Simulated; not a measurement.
## Reading a saddle point

A first-order saddle point of BSiH$_{5}$Cl$_{2}$, singlet, PBE0-D4/def2-TZVP, with one imaginary mode of 825i cm⁻¹:

```
9
angstrom
B -0.6156 -0.1404 -0.7437
Si 0.8396 0.1804 0.7561
Cl -0.1770 -1.6945 -1.5425
Cl -0.7211 1.3992 -1.6735
H -1.1135 -0.1792 0.4119
H -1.8270 -0.3348 -0.3007
H 2.0228 0.3456 -0.1189
H 0.5872 1.4095 1.5503
H 1.0044 -0.9857 1.6610
```

Program: an electronic-structure code. Basis: def2-TZVPP and def2-QZVPP. Cores are frozen in the correlated methods. Extrapolation: Hartree–Fock as exp(−7.88 √X), correlation as X^−2.97.

(1) Which contacts change along the imaginary mode, and what lies on either side? (A judgement: the text doesn't fix the answer.)

(2) Which side is lower, and how far does the saddle lie above each? (To be estimated.)

T1 diagnostic: at most 0.013. The end structure is not quite a true minimum (one mode of 30i cm⁻¹).

Answers

(1) Computed: The step is BSiH₃Cl₂ ([SiH3][B]([Cl])[Cl]) + H₂ → BHCl₂ ([Cl][BH][Cl]) + SiH₄, with the molecules in contact on both sides. Shortening one way: B1–H6, Si2–H5; lengthening the same way: B1–Si2, H5–H6.
```
  pair  one side (Å)  saddle (Å)  other side (Å)
 B1–H6          3.20        1.30            1.19
Si2–H5          3.51        2.02            1.49
B1–Si2          2.02        2.11            3.83
 H5–H6          0.75        1.02            2.85
```

(2) Computed: The side with B1–H6, Si2–H5 short is lower by 9.31 kcal/mol; the saddle lies 32.35 kcal/mol above it and 23.04 kcal/mol above the other (CCSD(T) at an estimated basis limit (MP2 extrapolated from triple and quadruple zeta, plus CCSD(T) − MP2 in triple zeta); electronic energies).

Labels in which every atom is bracketed show which atoms are joined, not bond orders.

For scale, one of the runs: CCSD(T)/def2-TZVPP, 227 basis functions (an equivalent command: `dft run in.yaml --threads 4`). Time: 74 s of wall clock on 4 CPU threads; the host was shared. Peak host memory: 3.4 GiB.
